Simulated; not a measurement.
Results of a calculation; reference values are marked as such.
All-electron atom: Db II in [Hg] 5f14 6p5 6d3 7s2 (not the ground configuration). Code: a radial shooting solver on a logarithmic mesh with Libxc functionals. Model: scalar-relativistic Kohn-Sham, PBE, spin-polarised, spherical densities, finite nucleus; open shells are filled with parallel spins first (spin-orbit coupling, left out, can overturn this in heavy ions); Fermi nuclear charge, rms radius 5.96 fm (estimated from 0.836 A^(1/3) + 0.57 fm).

Normalised radial functions P(r) = r R(r), r in bohr:

r          7s down  6d down
0.0005596   0.0276   0.0000
0.0006515   0.0301   0.0000
0.0007645   0.0329   0.0000
0.00089     0.0357   0.0000
0.001044    0.0387   0.0000
0.001226    0.0418   0.0000
0.001427    0.0448   0.0000
0.001674    0.0478   0.0001
0.001949    0.0506   0.0001
0.002288    0.0531   0.0001
0.002684    0.0552   0.0002
0.003125    0.0565   0.0003
0.003667    0.0569   0.0005
0.004269    0.0562   0.0007
0.00501     0.0538   0.0010
0.00588     0.0494   0.0015
0.006845    0.0431   0.0022
0.008032    0.0339   0.0033
0.009351    0.0224   0.0048
0.01097     0.0077   0.0071
0.01288    -0.0096   0.0104
0.01499    -0.0275   0.0149
0.01759    -0.0467   0.0213
0.02048    -0.0633   0.0296
0.02403    -0.0765   0.0411
0.0282     -0.0821   0.0560
0.03283    -0.0774   0.0733
0.03853    -0.0596   0.0946
0.04486    -0.0302   0.1163
0.05264     0.0115   0.1383
0.06177     0.0572   0.1550
0.07191     0.0943   0.1605
0.08439     0.1140   0.1490
0.09904     0.1020   0.1139
0.1153      0.0571   0.0567
0.1353     -0.0176  -0.0242
0.1575     -0.0940  -0.1085
0.1848     -0.1488  -0.1838
0.2169     -0.1468  -0.2191
0.2525     -0.0813  -0.1955
0.2963      0.0366  -0.1046
0.345       0.1512   0.0299
0.4048      0.2165   0.1839
0.4751      0.1828   0.2993
0.5531      0.0588   0.3303
0.649      -0.1212   0.2587
0.7556     -0.2699   0.1017
0.8867     -0.3357  -0.1203
1.041      -0.2751  -0.3513
1.211      -0.1109  -0.5378
1.422       0.1277  -0.6705
1.655       0.3600  -0.7263
1.942       0.5557  -0.7170
2.279       0.6662  -0.6534
2.653       0.6821  -0.5600
3.113       0.6155  -0.4437
3.625       0.4981  -0.3307
4.253       0.3540  -0.2234
4.991       0.2218  -0.1374
5.811       0.1247  -0.0781
6.819       0.0578  -0.0377
7.939       0.0234  -0.0163
9.316       0.0073  -0.0056

7s down: eigenvalue -12.891 eV, 6 radial nodes at r = 0.0118, 0.0505, 0.131, 0.283, 0.584, 1.31 bohr, <r> = 2.91 bohr, 90 % of the charge inside 4.21 bohr. 6d down (empty): eigenvalue -10.336 eV, 3 radial nodes at r = 0.129, 0.334, 0.816 bohr, <r> = 2.26 bohr, 90 % of the charge inside 3.50 bohr.

The calculation behind this took 0.28 s on one thread (processor not recorded).
